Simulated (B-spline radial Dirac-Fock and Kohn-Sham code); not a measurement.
## No 4p3/2: cross section and angular parameters

System: the No atom in the configuration [Rn] 5f14 7s2; threshold 1448.2 eV (orbital energy of the model). These are calculated numbers from an atomic code on a B-spline grid; the model is Dirac-Hartree-Slater photoionisation with a Latter tail; cross sections with all multipoles, angular parameters from the dipole term and its interference with E2.

```
hν (eV)  σ (kb)      β       γ       δ
   1640     108  0.018  -0.084   0.206
   1810    96.2  0.374   0.190   0.148
   2020    83.7  0.640   0.355   0.100
   3460    38.0  1.291   0.290   0.003
   4280    26.5  1.427   0.145  -0.004
 5414.7    17.3  1.541   0.010   0.000
   6000    14.3  1.581  -0.029   0.003
   8120    7.96  1.673  -0.047   0.017
   8340       ?      ?       ?       ?
 9251.7    6.07  1.703   0.000   0.023
  10100    5.03  1.719   0.050   0.028
  11200    4.03  1.737   0.129   0.033
  12000    3.46  1.747   0.192   0.036
  12400    3.22  1.751   0.226   0.037
  14000    2.46  1.764   0.369   0.043
```

Problem. Give the values at 8340 eV.

Solution. σ = 7.54 kb, β = 1.680, γ = -0.040, δ = 0.018.
